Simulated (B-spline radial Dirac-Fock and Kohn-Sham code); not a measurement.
**Binding energies of Cm⁶⁰⁺**

System: Cm⁶⁰⁺, [Ar] 3d10 4s2 4p6; nuclear rms radius 5.8153 fm (A = 247).

These are calculated numbers from a radial B-spline solver; the model is ΔSCF Dirac-Fock with Breit, self-energy and vacuum polarisation, finite nucleus, configuration average. Electron correlation is not included. Energies are counted from the vacuum level.

All terms are in eV, carry their sign (relaxation lowers the binding energy) and add up to the binding energy; ⟨r⟩ is the mean radius of the orbital in the initial state.

```
subshell  −ε (Koopmans)  relaxation    Breit  self-energy  vacuum polarisation  binding energy  ⟨r⟩ (bohr)
      1s       132742.7      -67.42  -561.52      -406.83               108.31        131815.3       0.013
      2s        28247.2      -25.97   -72.85       -68.70                17.75         28097.4       0.053
   2p1/2        27381.3      -31.57  -118.33        -7.55                 2.44         27226.3       0.043
   2p3/2        22627.7      -25.27   -61.62        -6.43                -0.51         22533.9       0.053
      3s         9788.2       -5.89   -16.24       -16.68                 4.32          9753.7       0.136
   3p1/2         9405.2       -6.91   -26.09        -2.31                 0.66          9370.6       0.127
   3p3/2         8246.8       -5.27   -13.19        -1.85                -0.16          8226.4       0.145
   3d3/2         7665.0       -7.23   -11.75         0.97                -0.19          7646.8       0.125
   3d5/2         7435.2       -6.56    -8.05         0.40                -0.17          7420.8       0.130
      4s         4658.1       -0.76    -5.43        -5.54                 1.44          4647.8       0.273
   4p1/2         4473.4       -0.91    -8.47        -0.75                 0.23          4463.5       0.268
   4p3/2         4084.2       -0.69    -4.26        -0.63                -0.06          4078.6       0.294
```

For the deepest level, K (1s), the Breit terms make up -0.426 % of the binding energy, QED -0.226 % and orbital relaxation -0.051 %.

Spin-orbit splittings: 2p 4692.4 eV, 3p 1144.2 eV, 3d 226.0 eV, 4p 384.9 eV.

Going to the tabulated ground configuration of the next ion removes an electron from N3 (4p3/2), computed at 4078.6 eV. NIST lists 4078 ± 10 eV as the ionisation energy of this species (theoretical), -0.58 eV from the computed value, within the stated uncertainty.
